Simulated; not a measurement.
Exchange energies: the exact (Fock) value of the Kohn-Sham orbitals and density-functional approximations, as 100 (|E| - |E exact|)/|E exact|, negative where the magnitude is too small. Species: He [He]; Th4+ [Rn]; I2+ [Kr] 4d10 5s2 5p3; Am [Rn] 5f7 7s2; Sb [Kr] 4d10 5s2 5p3. Method: non-relativistic Kohn-Sham, PBE, spin-polarised, spherical densities, point nucleus; computed with a radial shooting solver on a logarithmic mesh with Libxc functionals. Every spin shell is full or empty, so the densities are truly spherical. Functionals are evaluated on that one density, not self-consistently.

| functional | He | Th4+ | I2+ | Am | Sb |
|---|---|---|---|---|---|
| exact (hartree) | -1.01337 | -414.734 | -173.382 | -454.764 | -163.751 |
| LDA | -13.63 | -3.66 | -4.76 | -3.51 | -4.82 |
| B88 | +0.31 | +0.02 | +0.01 | +0.06 | +0.01 |
| PBEsol | -5.35 | -1.76 | -2.24 | -1.67 | -2.26 |
| revPBE | +0.66 | -0.30 | -0.30 | -0.25 | -0.30 |
| OPTX | +0.35 | +1.97 | +1.28 | +2.10 | +1.24 |
| G96 | +0.59 | +0.43 | +0.34 | +0.48 | +0.34 |
| APBE | +0.82 | +0.18 | +0.28 | +0.22 | +0.30 |
| Tao-Mo | +0.90 | -0.87 | -0.83 | -0.82 | -0.82 |
| TASK | +0.68 | -1.77 | -2.21 | -1.71 | -2.23 |

Cost: 5 timed runs behind this took 0.05 to 0.23 s of wall time each (median 0.16 s), on one thread (processor not recorded).
